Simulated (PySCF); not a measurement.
## Substituent chemical shifts

Parent skeleton `[O:1]1[SiH2:2][O:3][SiH2:4][O:5][SiH2:6]1`; one hydrogen on atom 2 is replaced by X. Hydrogens on one atom are averaged.

[PySCF 2.14.0 with density-fitted response routines: geometry from PBE0-D3(BJ)/def2-SVP; GIAO PBE0/pcSseg-1 shieldings; in vacuum; rapidly exchanging positions averaged; non-relativistic; single conformer]

Scale: 17O (334.56 ppm) vs H2O; 29Si (351.99 ppm) and 1H (31.27 ppm) vs TMS (reference shieldings calculated alike).

Parent (X = H): O1/O3 84.0, Si2 -32.8, Si4/Si6 -32.8, O5 84.0, H(Si2) 5.22, H(Si4)/H(Si6) 5.22 ppm. Effects are Δδ = δ(X) − δ(H), positive for deshielding.

**Question.** Order these by the shift of Si2, most shielded first.
A. X = C(S)CH3
B. X = CH=NMe
C. X = CN

**Answer.** A (-37.9 ppm), C (-33.5 ppm), B (-6.1 ppm).

**Question.** Order these by the shift of O1/O3, most shielded first.
A. X = C(S)CH3
B. X = CH=NMe
C. X = CN

**Answer.** B (+6.7 ppm), C (+9.7 ppm), A (+13.1 ppm).

Experimental scales use liquid or dissolved standards, which lie at an offset from isolated H2O (liquid H2O: subtract about 36 ppm).

Time and hardware: 4 timed runs behind this (PBE0/pcSseg-1 NMR shielding; inputs of 12 to 18 atoms) took 29 to 91 s of wall time each, on one thread of Arm Neoverse N1 or Intel Xeon at 2.5 GHz (where recorded). Some hosts were shared, so the times are rough.
